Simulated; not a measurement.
Species: the ytterbium ion Yb3+. Configuration: [Kr] 4d10 4f13 5p6 6s2 (not the ground configuration). Calculated with a radial shooting solver on a logarithmic mesh with Libxc functionals: scalar-relativistic Kohn-Sham, r2SCAN, spin-polarised, spherical densities, finite nucleus; open shells are filled with parallel spins first (spin-orbit coupling, left out, can overturn this in heavy ions); meta-GGA in the generalised Kohn-Sham scheme; Fermi nuclear charge, rms radius 5.3108 fm.

X-ray form factor f0, the Fourier transform of the density (f0(0) = 67):

| sin(theta)/lambda (1/angstrom) | f0 (electrons) |
|---|---|
| 0.05 | 66.220 |
| 0.1 | 64.129 |
| 0.15 | 61.279 |
| 0.2 | 58.154 |
| 0.25 | 55.006 |
| 0.3 | 51.915 |
| 0.4 | 46.013 |
| 0.5 | 40.688 |
| 0.6 | 36.069 |
| 0.8 | 28.728 |
| 1 | 23.445 |
| 1.25 | 19.133 |
| 1.5 | 16.490 |
| 2 | 13.016 |

Timing: the calculation behind this needed 0.3 s of wall time on one thread (processor not recorded).
